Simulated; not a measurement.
Values are calculated unless marked as measured or tabulated.
The neodymium ion Nd30+, configuration [Ar] 3d10 4s2. Code: a radial shooting solver on a logarithmic mesh with Libxc functionals. Model: Dirac Kohn-Sham, PBE, spin-unpolarised, spherical densities, point nucleus.

Normalised radial functions P(r) = r R(r) (large component), r in bohr:

r,2p3/2
0.002481,0.0329
0.003179,0.0523
0.004042,0.0815
0.005138,0.1260
0.006584,0.1958
0.00837,0.2967
0.01064,0.4433
0.01363,0.6588
0.01733,0.9446
0.02204,1.3162
0.02824,1.7855
0.0359,2.2905
0.04563,2.7753
0.05848,3.1390
0.07434,3.2271
0.0945,2.9641
0.1211,2.3418
0.154,1.5599
0.1957,0.8354
0.2488,0.3409
0.3188,0.0944
0.4053,0.0177
0.5152,0.0019
0.6603,0.0001
0.8394,0.0000
1.067,0.0000
1.367,0.0000
1.738,0.0000

2p3/2: eigenvalue -7193.0 eV, 0 radial nodes, <r> = 0.0904 bohr, 90 % of the charge inside 0.147 bohr.

The run behind this took 0.14 s of wall time on one thread (processor not recorded).
